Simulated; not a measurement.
CH4ClFGe, SMILES `[CH3][GeH]([F])[Cl]`. Total charge 0; spin multiplicity 1.

Z-matrix (Å, degrees):
```
C
Ge 1 1.926
H 1 1.090 2 110.0
H 1 1.091 2 109.7 3 120.4
H 1 1.090 2 109.0 3 -119.8
F 2 1.735 1 107.6 3 177.3
Cl 2 2.143 1 109.9 3 62.8
H 2 1.532 1 118.5 3 -62.1
```

Task: What are the harmonic wavenumbers in cm⁻¹ at PBE0-D4/def2-TZVP (finite differences of forces, unscaled)? (Best estimate.)

Result: Computed: 113, 159, 195, 209, 430, 627, 669, 694, 721, 824, 852, 1269, 1445, 1447, 2185, 3070, 3166, 3172.

Task: Is this a minimum?

Result: Yes, all 18 modes are real.

Task: Give the ideal-gas thermochemistry at 298.15 K and 1 bar (rigid rotor, harmonic oscillator; point group C1, symmetry number 1).

Result: Zero-point energy 127.1 kJ/mol; H(298) − E = 145.9 kJ/mol; entropy 335.5 J/(mol·K), of which translation 170.8, rotation 111.9, vibration 52.9; G(298) − E = 45.9 kJ/mol.

Task: Rotational constants (cm⁻¹)?

Result: 0.1731, 0.09348, 0.0712.

Wall times of runs on this molecule (8 atoms): PBE0-D4/def2-TZVP relaxation, 19 s; PBE0-D4/def2-TZVP vibrational analysis, 97 s. They ran on 4 threads (processor not recorded). The program was a development build.
